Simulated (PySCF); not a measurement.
**Relaxation of singlet ThO2**

All numbers come from PySCF, PBE0, basis Th Stuttgart RSC 1997 with ECP60, O def2-TZVP (scalar-relativistic core potentials, no spin–orbit coupling, density fitting). A (50,194) grid was used.

A start displaced from a saddle point along its imaginary mode, of C2v symmetry, held to at least that symmetry:

```xyz
3
charge 0 multiplicity 1, angstrom
Th    0.0345    0.0001    0.0000
O    -0.2500   -0.0008    1.8806
O    -0.2500   -0.0008   -1.8806
```

Q: What does it relax to?

A: It ends at C2v with Th–O 1.885 Å (×2); O–Th–O 118.8° (after a last refinement on a finer grid). A frequency run shows a minimum. Other isomers or separated fragments may lie lower.

Q: How much energy is released, and in how many steps?

A: 31.6 kJ/mol in 8 steps.

No spin–orbit coupling is included, which matters more the heavier the element.

The relaxation took 30 s on 4 threads of a shared Arm Neoverse V2 host, with 149 basis functions and 10 gradients; the process peaked at 1.7 GiB. Launch command: `OMP_NUM_THREADS=4 python axn.py task.json out`.
